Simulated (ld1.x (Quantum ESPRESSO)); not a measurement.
**LDA (PZ) PAW dataset for K, scalar-relativistic all-electron reference.**

ld1.x (Quantum ESPRESSO) 7.5 was run on this input:

```
&input
   title='K', zed=19., rel=1, dft='PZ', iswitch=3,
   config='[Ar] 3d-2 4s1 4p0',
   nld=3, rlderiv=2.60, eminld=-5.0, emaxld=5.0, deld=0.02
 /
 &inputp
   pseudotype=3, lpaw=.true., tm=.true., lloc=-2, rcloc=2.30,
   nlcc=.true., new_core_ps=.true.,
   which_augfun='PSQ', rmatch_augfun_nc=.true.,
   file_pseudopw='K.UPF', file_wfcaegen='ae.wfc', file_wfcncgen='nc.wfc', file_beta='beta', file_chi='chi', file_wfcusgen='us.wfc'
 /
6
3S  1  0   2.00   0.00  2.20  2.30  0.0
4S  2  0   1.00   0.00  2.20  2.30  0.0
3P  2  1   6.00   0.00  2.00  2.40  0.0
4P  3  1   0.00   0.00  2.00  2.40  0.0
3D  3  2  -2.00   0.10  2.25  2.40  0.0
3D  3  2  -2.00   2.40  2.25  2.40  0.0
 &test
   configts(1)='3s2 3p6 4s1 4p0'
 /
```

Command:

```bash
ld1.x < K.in > K.out
```

Output (shortened: banner, matrices, multipoles, cross overlaps and the repeated all-electron block are left out):

```
Program LD1 v.7.5
     --------------------------- All-electron run ----------------------------

     K
     scalar relativistic calculation

     atomic number is 19.00
     dft =PZ   lsd =0 sic =0 latt =0  beta=0.20 tr2=1.0E-14
     Exchange-correlation= PZ
                           (   1   1   0   0   0   0   0)
     mesh =1165 r(mesh) = 100.03909 a.u. xmin = -7.00 dx = 0.01250
     1 Ry =  13.60569312 eV, c = 137.03599908

     n l     nl                  e(Ry)          e(Ha)          e(eV)
     1 0     1S 1( 2.00)      -258.0945      -129.0473     -3511.5550
     2 0     2S 1( 2.00)       -25.8907       -12.9453      -352.2609
     2 1     2P 1( 6.00)       -20.5819       -10.2910      -280.0314
     3 0     3S 1( 2.00)        -2.5854        -1.2927       -35.1757
     3 1     3P 1( 6.00)        -1.3843        -0.6922       -18.8346
     4 0     4S 1( 1.00)        -0.1786        -0.0893        -2.4303
     4 1     4P 1( 0.00)        -0.0616        -0.0308        -0.8384

     final scf error:  3.0E-15 reached in  26 iterations

     Etot =   -1201.112382 Ry,    -600.556191 Ha,  -16341.966482 eV

     Ekin =    1207.501732 Ry,     603.750866 Ha,   16428.898011 eV
     Encl =   -2861.553966 Ry,   -1430.776983 Ha,  -38933.425122 eV
     Eh   =     516.499504 Ry,     258.249752 Ha,    7027.333755 eV
     Exc  =     -63.559652 Ry,     -31.779826 Ha,    -864.773126 eV

     normalization and overlap integrals

     s(1S/1S) =  1.000000  <r> =   0.0812  <r2> =    0.0089  r(max) =   0.0533
     s(2S/2S) =  1.000000  <r> =   0.3890  <r2> =    0.1795  r(max) =   0.3184
     s(2P/2P) =  1.000000  <r> =   0.3512  <r2> =    0.1530  r(max) =   0.2640
     s(3S/3S) =  1.000000  <r> =   1.2706  <r2> =    1.8735  r(max) =   1.0704
     s(3P/3P) =  1.000000  <r> =   1.4380  <r2> =    2.4663  r(max) =   1.1538
     s(4S/4S) =  1.000000  <r> =   4.8989  <r2> =   27.7688  r(max) =   4.0272
     s(4P/4P) =  1.000000  <r> =   6.9411  <r2> =   56.0656  r(max) =   5.7148

     ------------------------ End of All-electron run ------------------------

     --------------------- Generating PAW atomic setup --------------------

      Generating local potential from pseudized AE potential:
      Matching radius rcloc =   2.3000
      Enforcing V''(0)=0 (lloc=-2)

      Local pseudo, rcloc= 2.295 Estimated cut-off energy=     6.00 Ry

      Computing core charge for nlcc:

       r > 0.66 : true rho core
      Core charge pseudized with two Bessel functions
      Integrated core pseudo-charge :   5.69
      Wfc-us  3S rcutus= 2.295  Estimated cut-off energy=    10.41 Ry
      Wfc-us  4S rcutus= 2.295  Estimated cut-off energy=    21.52 Ry
      Wfc-us  3P rcutus= 2.412  Estimated cut-off energy=    14.41 Ry
      Wfc-us  4P rcutus= 2.412  Estimated cut-off energy=    27.01 Ry
      Wfc-us  3D rcutus= 2.412  Estimated cut-off energy=    19.07 Ry
      Wfc-us  3D rcutus= 2.412  Estimated cut-off energy=    17.19 Ry

     Required augmentation: PSQ   radius:    2.400000

     Q pseudized with Bessel functions
     Expected ecutrho=      87.1116 due to l1=  1   l2=  2

     Estimated PAW energy = -109.787345 Ryd

     ------------------- End of pseudopotential generation -------------------

     Computing logarithmic derivative in   2.58398
     Computing logarithmic derivative in   2.58398
     Computing the partial wave expansion
     R is outside the sphere for l=    0 j= 0.00
     R is outside the sphere for l=    0 j= 0.00
     R is outside the sphere for l=    1 j= 0.00
     R is outside the sphere for l=    1 j= 0.00
     R is outside the sphere for l=    2 j= 0.00
     R is outside the sphere for l=    2 j= 0.00

     ---------------------- Testing the pseudopotential ----------------------

     K
     scalar relativistic calculation

     atomic number is 19.00   valence charge is  9.00
     dft = SLA  PZ   NOGX NOGC   lsd =0 sic =0 latt =0  beta=0.20 tr2=1.0E-14
     mesh =1165 r(mesh) = 100.03909 xmin = -7.00 dx = 0.01250

     n l     nl             e AE (Ry)        e PS (Ry)    De AE-PS (Ry)
     1 0     3S   1( 2.00)       -2.58536       -2.58535       -0.00001
     2 1     3P   1( 6.00)       -1.38432       -1.38431       -0.00001
     2 0     4S   1( 1.00)       -0.17862       -0.17862       -0.00000
     3 1     4P   1( 0.00)       -0.06162       -0.06162       -0.00000

     eps = 1.2E-15  iter =  4

     Etot =   -1201.112382 Ry,    -600.556191 Ha,  -16341.966482 eV
     Etotps =  -109.787342 Ry,     -54.893671 Ha,   -1493.732887 eV

     Ekin =      70.537375 Ry,      35.268688 Ha,     959.709882 eV
     Encl =    -162.370816 Ry,     -81.185408 Ha,   -2209.167490 eV
     Ehrt =      45.605769 Ry,      22.802884 Ha,     620.498097 eV
     Ecxc =     -63.559671 Ry,     -31.779835 Ha,    -864.773377 eV
     (Ecc =     -16.425604 Ry,      -8.212802 Ha,    -223.481728 eV)

     ---------------------- End of pseudopotential test ----------------------
```

Generation and configuration tests took about 1.4 s on one core of a shared server CPU.

Transferability test of the new file with ld1.x, input:

```
&input
   title='K', zed=19., rel=1, dft='PZ', iswitch=2,
   config='[Ar] 3d-2 4s1 4p0'
 /
 &test
   file_pseudo='K.UPF', nconf=8,
   configts(1)='3s2 3p6 4s1 4p0',
   configts(2)='3s2 3p6 4s0 4p0',
   configts(3)='3s2 3p6 4s0.5 4p0',
   configts(4)='3s2 3p6 4s0 4p1',
   configts(5)='3s1 3p6 4s1 4p0',
   configts(6)='3s2 3p5 4s1 4p0',
   configts(7)='3s2 3p6 4s1 4p0', lsdts(7)=1,
   configts(8)='3s2 3p6 4s0.5 4p0', lsdts(8)=1
 /
```

```bash
ld1.x < K.test.in > K.test.out
```

Pseudopotential blocks of its output, shortened (energy terms left out; the distinct warnings before each block abridged to one line each):

```
     ---------------------- Testing the pseudopotential ----------------------

     n l     nl             e AE (Ry)        e PS (Ry)    De AE-PS (Ry)
     1 0     3S   1( 2.00)       -2.58536       -2.58535       -0.00001
     2 1     3P   1( 6.00)       -1.38432       -1.38431       -0.00001
     2 0     4S   1( 1.00)       -0.17862       -0.17862       -0.00000
     3 1     4P   1( 0.00)       -0.06162       -0.06162       -0.00000

     eps = 1.2E-15  iter =  4

     Etot =   -1201.112382 Ry,    -600.556191 Ha,  -16341.966482 eV
     Etotps =  -109.787342 Ry,     -54.893671 Ha,   -1493.732887 eV

     ---------------------- End of pseudopotential test ----------------------

          ---------------------- Testing the pseudopotential ----------------------

     n l     nl             e AE (Ry)        e PS (Ry)    De AE-PS (Ry)
     1 0     3S   1( 2.00)       -3.03963       -3.03947       -0.00017
     2 1     3P   1( 6.00)       -1.83531       -1.83520       -0.00010
     2 0     4S   1( 0.00)       -0.45027       -0.45029        0.00001
     3 1     4P   1( 0.00)       -0.26759       -0.26762        0.00003

     eps = 1.3E-15  iter =  7

     Etot =   -1200.788503 Ry,    -600.394251 Ha,  -16337.559875 eV
     Etotps =  -109.463463 Ry,     -54.731732 Ha,   -1489.326292 eV
     dEtot_ae =       0.323880 Ry
     dEtot_ps =       0.323879 Ry,   Delta E=       0.000001 Ry

     ---------------------- End of pseudopotential test ----------------------

          ---------------------- Testing the pseudopotential ----------------------

     n l     nl             e AE (Ry)        e PS (Ry)    De AE-PS (Ry)
     1 0     3S   1( 2.00)       -2.79702       -2.79694       -0.00008
     2 1     3P   1( 6.00)       -1.59482       -1.59477       -0.00005
     2 0     4S   1( 0.50)       -0.32557       -0.32556       -0.00001
     3 1     4P   1( 0.00)       -0.18115       -0.18115        0.00000

     eps = 5.2E-15  iter =  7

     Etot =   -1200.986717 Ry,    -600.493358 Ha,  -16340.256716 eV
     Etotps =  -109.661676 Ry,     -54.830838 Ha,   -1492.023106 eV
     dEtot_ae =       0.125665 Ry
     dEtot_ps =       0.125667 Ry,   Delta E=      -0.000001 Ry

     ---------------------- End of pseudopotential test ----------------------

          ---------------------- Testing the pseudopotential ----------------------

     n l     nl             e AE (Ry)        e PS (Ry)    De AE-PS (Ry)
     1 0     3S   1( 2.00)       -2.69592       -2.69563       -0.00029
     2 1     3P   1( 6.00)       -1.49305       -1.49286       -0.00019
     2 0     4S   1( 0.00)       -0.22728       -0.22725       -0.00002
     3 1     4P   1( 1.00)       -0.10366       -0.10366       -0.00000

     eps = 9.4E-15  iter =  9

     Etot =   -1200.992548 Ry,    -600.496274 Ha,  -16340.336054 eV
     Etotps =  -109.667523 Ry,     -54.833762 Ha,   -1492.102667 eV
     dEtot_ae =       0.119834 Ry
     dEtot_ps =       0.119819 Ry,   Delta E=       0.000015 Ry

     ---------------------- End of pseudopotential test ----------------------

          Warning: n=1, l=0 expected 0 nodes, found 1
     ---------------------- Testing the pseudopotential ----------------------

     n l     nl             e AE (Ry)        e PS (Ry)    De AE-PS (Ry)
     1 0     3S   1( 1.00)       -3.58866       -3.58853       -0.00013
     2 1     3P   1( 6.00)       -2.34685       -2.34732        0.00047
     2 0     4S   1( 1.00)       -0.65068       -0.65027       -0.00041
     3 1     4P   1( 0.00)       -0.43570       -0.43678        0.00108

     eps = 2.6E-15  iter = 10

     Etot =   -1198.038013 Ry,    -599.019006 Ha,  -16300.137552 eV
     Etotps =  -106.712540 Ry,     -53.356270 Ha,   -1451.898078 eV
     dEtot_ae =       3.074370 Ry
     dEtot_ps =       3.074802 Ry,   Delta E=      -0.000432 Ry

     ---------------------- End of pseudopotential test ----------------------

          ---------------------- Testing the pseudopotential ----------------------

     n l     nl             e AE (Ry)        e PS (Ry)    De AE-PS (Ry)
     1 0     3S   1( 2.00)       -3.54905       -3.55004        0.00099
     2 1     3P   1( 5.00)       -2.31156       -2.31275        0.00119
     2 0     4S   1( 1.00)       -0.64670       -0.64645       -0.00025
     3 1     4P   1( 0.00)       -0.43359       -0.43421        0.00062

     eps = 8.8E-15  iter = 16

     Etot =   -1199.277672 Ry,    -599.638836 Ha,  -16317.003975 eV
     Etotps =  -107.951795 Ry,     -53.975897 Ha,   -1468.758990 eV
     dEtot_ae =       1.834710 Ry
     dEtot_ps =       1.835548 Ry,   Delta E=      -0.000837 Ry

     ---------------------- End of pseudopotential test ----------------------

          ---------------------- Testing the pseudopotential ----------------------

     n l     nl             e AE (Ry)        e PS (Ry)    De AE-PS (Ry)
     1 0     3S   1( 1.00)       -2.58163       -2.58161       -0.00001
     2 1     3P   1( 3.00)       -1.38151       -1.38149       -0.00002
     2 0     4S   1( 1.00)       -0.19293       -0.19293       -0.00000
     3 1     4P   1( 0.00)       -0.07094       -0.07093       -0.00000
     1 0     3S   2( 1.00)       -2.57846       -2.57844       -0.00002
     2 1     3P   2( 3.00)       -1.37649       -1.37648       -0.00001
     2 0     4S   2( 0.00)       -0.14253       -0.14253       -0.00000
     3 1     4P   2( 0.00)       -0.03425       -0.03425       -0.00000

     eps = 2.8E-15  iter =  8

     Etot =   -1201.122688 Ry,    -600.561344 Ha,  -16342.106695 eV
     Etotps =  -109.797650 Ry,     -54.898825 Ha,   -1493.873134 eV
     dEtot_ae =      -0.010305 Ry
     dEtot_ps =      -0.010308 Ry,   Delta E=       0.000002 Ry

     ---------------------- End of pseudopotential test ----------------------

          ---------------------- Testing the pseudopotential ----------------------

     n l     nl             e AE (Ry)        e PS (Ry)    De AE-PS (Ry)
     1 0     3S   1( 1.00)       -2.79661       -2.79653       -0.00008
     2 1     3P   1( 3.00)       -1.59500       -1.59494       -0.00006
     2 0     4S   1( 0.50)       -0.33710       -0.33709       -0.00001
     3 1     4P   1( 0.00)       -0.18994       -0.18994        0.00000
     1 0     3S   2( 1.00)       -2.79460       -2.79452       -0.00008
     2 1     3P   2( 3.00)       -1.59179       -1.59174       -0.00005
     2 0     4S   2( 0.00)       -0.30311       -0.30310       -0.00001
     3 1     4P   2( 0.00)       -0.16110       -0.16111        0.00000

     eps = 3.5E-15  iter = 10

     Etot =   -1200.990360 Ry,    -600.495180 Ha,  -16340.306283 eV
     Etotps =  -109.665322 Ry,     -54.832661 Ha,   -1492.072712 eV
     dEtot_ae =       0.122022 Ry
     dEtot_ps =       0.122021 Ry,   Delta E=       0.000002 Ry

     ---------------------- End of pseudopotential test ----------------------
```
